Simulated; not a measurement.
Reactions of C2H5BFN (`CN1BC1F`).

Calculated with an electronic-structure code (gas phase, PBE0-D4/def2-TZVP geometries, no zero-point term in ΔE). CBS: MP2 limit from def2 TZ/QZ plus the TZ coupled-cluster correction, frozen cores. This one scheme is used for every species, atoms too. No spin–orbit coupling; open shells (•) take unrestricted orbitals. Spin–orbit coupling would lower the free atoms: a little for B, C, F. For Ge outer-core shells are correlated without core-valence functions, so the limit isn't a true one: a few kJ/mol of doubt a bond, and 10 to 20 or more in all where bonds break to atoms. Scalar relativity is left out up to krypton. One conformer a species, not always the lowest.

(1) Order these by ΔE at CCSD(T)/CBS, lowest first. (An estimate is asked.)
A. `CN1BC1F` + `CNB(F)F` → `CN(C)B(F)F` + `FC1BN1`
B. `CN1BC1F` → `FC1BN1` + `[CH2]` (triplet)
C. `CN1BC1F` → `BC(=N)CF`
D. `CN1BC1F` + `Cl[SiH2][NH][GeH2][Cl]` → `C[N]([SiH2]Cl)[GeH2][Cl]` + `FC1BN1`
E. `CN1BC1F` → `C=NB(C)F`
F. `CN1BC1F` + H₂ → `CN1BC1` + H–F
G. `CN1BC1F` → B• + 2 C• + F• + 5 H• + N•
H. `CN1BC1F` → `C=C(N)BF`

Largest T1 diagnostic: 0.014, for B•.

Results:

(1) E (-67.5 kcal/mol), H (-45.9 kcal/mol), F (-18.0 kcal/mol), A (+3.0 kcal/mol), D (+6.3 kcal/mol), C (+17.2 kcal/mol), B (+101.4 kcal/mol), G (+926.8 kcal/mol).

Wall times of runs on species here (2 to 13 atoms): PBE0-D4/def2-TZVP relaxation (13 runs), 0.15 to 82 s each on 2 to 4 threads, plus one NVIDIA H100 GPU for 2 of the runs; PBE0-D4/def2-TZVP vibrational analysis (11 runs), 0.15 s to 9.2 min each on 2 to 4 threads. They ran on various AMD EPYC and Arm Neoverse processors (where recorded). Some hosts and some GPUs were shared, and the program was a development build.
